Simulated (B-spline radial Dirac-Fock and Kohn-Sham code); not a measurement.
**Elastic scattering of 15.2 keV electrons by the Bh atom**

The computed values come from an atomic code on a B-spline grid: relativistic (Dirac) partial waves in the static field of the Dirac-Fock atom with Furness-McCarthy exchange, without polarisation or absorption potentials.

Input of the calculation (task.json; shells as n, l, electrons):

```json
{"items": [{
  "Z": 107,
  "q": 0,
  "cfg": [[1, 0, 2], [2, 0, 2], [2, 1, 6], [3, 0, 2], [3, 1, 6], [3, 2, 10], [4, 0, 2], [4, 1, 6], [4, 2, 10], [4, 3, 14], [5, 0, 2], [5, 1, 6], [5, 2, 10], [5, 3, 14], [6, 0, 2], [6, 1, 6], [6, 2, 5], [7, 0, 2]],
  "A": 270,
  "rrms": 5.9733,
  "do": "elastic",
  "energies": [[15200.0, 0]],
  "theta": [0, 10, 20, 30, 40, 50, 60, 70, 80, 90, 100, 110, 120, 130, 140, 150, 160, 170, 180]
}]}
```

Launch: `python xray2_run.py task.json out`

| θ (°) | dσ/dΩ (a₀²/sr) | Sherman function |
| --- | --- | --- |
| 0 | 465 | 0.000 |
| 10 | 2.78 | -0.002 |
| 20 | 0.376 | 0.011 |
| 30 | 0.111 | 0.024 |
| 40 | 0.0499 | -0.035 |
| 50 | 0.0286 | -0.109 |
| 60 | 0.0188 | -0.079 |
| 70 | 0.0129 | 0.072 |
| 80 | 0.00870 | 0.275 |
| 90 | 0.00562 | 0.424 |
| 100 | 0.00374 | 0.338 |
| 110 | 0.00315 | -0.104 |
| 120 | 0.00378 | -0.480 |
| 130 | 0.00538 | -0.524 |
| 140 | 0.00756 | -0.424 |
| 150 | 0.00987 | -0.302 |
| 160 | 0.0119 | -0.191 |
| 170 | 0.0132 | -0.092 |
| 180 | 0.0137 | 0.000 |

The total elastic cross section is 3.21 a₀², the first transport cross section 0.131 a₀² and the second, weighted with (3/2) sin²θ, 0.206 a₀². The mean deflection is ⟨1 − cos θ⟩ = 0.0407, and 1.1 % of the collisions scatter beyond 90°.

On this grid of angles the cross section has a minimum near 110°.

Phase shifts modulo π (rad) for κ = −1 to −5: -1.249, -0.168, -1.502, 0.656, -0.064.
